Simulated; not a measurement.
`C[Si](C)(F)F` + `[OH][AlH2]` → `C[Si](F)(F)[O][AlH2]` + CH₄  (ligand exchange at the Si–C bond)

Isolated molecules relaxed with PBE0-D4/def2-TZVP; ΔE leaves out vibrations. CBS: MP2 limit from def2 TZ/QZ plus the TZ coupled-cluster correction, frozen cores. This one scheme is used for every species. Functionals use def2-TZVPP. B3LYP here is the variant with VWN-RPA as its local correlation; programs differ in this. One conformer a species, not always the lowest.

```csv
level,ΔE (kJ/mol),difference from CCSD(T)/CBS
r2SCAN-D4,-141.2,1.3
PBE0-D4,-134.4,8.1
B3LYP-D4,-144.6,-2.1
ωB97X-V,-139.3,3.2
B2PLYP,-144.5,-2.0
r2SCAN,-140.7,1.8
B3LYP,-142.5,0.0
CCSD(T)/def2-TZVPP,-143.5,-1.0
HF/CBS(def2),-166.8,-24.3
MP2/CBS(def2),-142.5,0.0
CCSD(T)/CBS,-142.5,0
```

Largest T1 diagnostic among the species: 0.012.

From PBE to PBE0 (25 % exact exchange), in def2-TZVPP and without D4, ΔE moves by −7.7 kJ/mol. In def2-TZVPP, CCSD(T) changes the Hartree–Fock value by +20.9 kJ/mol (the triples alone add +2.7 kJ/mol) and MP2 changes it by +20.9 kJ/mol.

CCSD(T)/CBS has its own doubt, a few kJ/mol and more with outer-core shells, so smaller differences from it don't rank the levels.

Wall-clock times of runs on species here (5 to 11 atoms): PBE0-D4/def2-TZVPP single point (4 runs), 0.25 to 2.6 s each; CCSD(T)/def2-TZVPP single point (4 runs), 0.55 s to 2.7 min each. They ran on 2 to 4 threads of AMD EPYC 9R45 or Arm Neoverse V2 (where recorded). Some hosts were shared with other jobs. The program was a development build.
